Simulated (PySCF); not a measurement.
# Ionisation energy of Db by level of theory

Db [Rn] 5f14 6d3 7s2 [6d3/2^3, M_J = 3/2] → Db⁺ [Rn] 5f14 6d2 7s2 [6d3/2^2, M_J = 2], as a difference of total energies. All numbers are calculated (PySCF 2.14, the two-component X2C-1e Hamiltonian, in dyall-v2z (26s23p16d12f, 259 functions)). Correlated levels: [Xe] 4f14 5d10 5f14 frozen; the 234 highest virtual spinors dropped. "Screened" scales the spin-orbit matrix elements by Boettger's factors to mimic the two-electron term; Breit and QED terms are absent.

| method | ionisation energy (eV) |
| --- | --- |
| GHF (spin-free) | 6.088 |
| GMP2 (spin-free) | 6.768 |
| GHF (screened spin-orbit) | 5.867 |
| GMP2 (screened spin-orbit) | 6.563 |

Task: How much does correlation contribute at GMP2 (screened spin-orbit)?

Result: 6.563 − (5.867) = 0.696 eV, measured against GHF (screened spin-orbit).

The spin-free rows relax to the high-spin LS determinant and lack the spin-orbit shift.

The labels give the starting determinants; with spin-orbit coupling the two ends relaxed to ⟨J²⟩ = 5.59, ⟨L²⟩ = 12.38, ⟨S²⟩ = 4.34 and ⟨J²⟩ = 6.31, ⟨L²⟩ = 11.83, ⟨S²⟩ = 2.53.

The determinant of Db and of Db⁺ mixes levels of different J (the jj label is only the starting occupation), so the difference between spin-free and spin-orbit rows is not the physical spin-orbit shift.

For comparison: 6.8 ± 0.5 eV (theoretical estimate listed by NIST; NIST Atomic Spectra Database, ionization energies).
